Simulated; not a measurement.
`NC[CH2][ZnH]` + H–F → `[F][ZnH]` + `CCN` at 298.15 K and 1 bar (ligand exchange at a Zn–C bond).

Computed with an electronic-structure code on PBE0-D4/def2-TZVP structures; ΔE is electronic, products minus reactants. CCSD(T)/CBS is the MP2 limit (def2-TZVPP, def2-QZVPP) plus CCSD(T) − MP2 in def2-TZVPP, frozen cores. This one scheme is used for every species. Scalar relativity is left out up to krypton. Each species was taken in one conformer, which may not be the lowest. Close contacts that the SMILES don't draw, and that count in the energies: Zn···N 2.48 Å in `NC[CH2][ZnH]`.

| species | CCSD(T)/CBS energy (Eh) | H − E (kJ/mol) | S (J/(mol·K)) |
| --- | --- | --- | --- |
| `NC[CH2][ZnH]` | -1913.37699 | 250.9 | 321.2 |
| H–F | -100.39570 | 33.5 | 173.6 |
| `[F][ZnH]` | -1878.79355 | 32.0 | 233.4 |
| `CCN` | -135.01652 | 257.8 | 271.6 |

H − E and S are ideal-gas, rigid-rotor, harmonic terms from PBE0-D4/def2-TZVP, for one conformer and one mirror image of each species. 1 Eh = 2625.50 kJ/mol, R = 8.31446 J/(mol·K).

Task: By hand: ΔE, ΔH, ΔS and ΔG.

Result: ΔE = (-1878.79355) + (-135.01652) − (-1913.37699) − (-100.39570) = -0.03738 Eh = -98.1 kJ/mol. Δ(H − E) = 32.0 + 257.8 − 250.9 − 33.5 = 5.4, so ΔH = -92.7 kJ/mol. ΔS = 233.4 + 271.6 − 321.2 − 173.6 = 10.2 J/(mol·K). ΔG = -92.7 − 298.15 × (10.2)/1000 = -95.7 kJ/mol.

Task: By hand: the equilibrium constant, and the temperature at which ΔG would vanish if ΔH and ΔS stayed fixed.

Result: log₁₀ K = −ΔG/(RT ln 10) = 16.8. ΔH and −TΔS have one sign here, so there is no such temperature.

The number of gas molecules stays the same, so ΔS is small and ΔH decides. A doubt of 5 kJ/mol in ΔE shifts log₁₀ K by 0.9 here. Other conformers and mirror images would add mixing entropy, several J/(mol·K) or more a flexible species. These are equilibria of isolated gas molecules and say nothing of rates. Largest T1 diagnostic: 0.018 (customary marks: 0.02 for closed shells, 0.045 for open ones).

ΔS is within the doubt of such terms, so its sign, and with it that verdict, could turn.

Wall-clock times of runs on species here (2 to 11 atoms): CCSD(T)/def2-QZVPP single point, 0.75 s on 2 threads; PBE0-D4/def2-TZVPP single point (4 runs), 0.15 to 4.4 s each on 2 to 4 threads; PBE0-D4/def2-TZVP relaxation (4 runs), 0.76 to 35 s each on 2 to 4 threads; MP2/def2-QZVPP single point, 8.5 s on 2 threads; CCSD(T)/def2-TZVPP single point (2 runs), 0.25 to 19 s each on 2 threads; PBE0-D4/def2-TZVP vibrational analysis (4 runs), 1.2 s to 2.6 min each on 2 to 4 threads. They ran on AMD EPYC 7R13 or virtual AMD Turin (where recorded). Some hosts were shared, so the times are rough. The program was a development build.
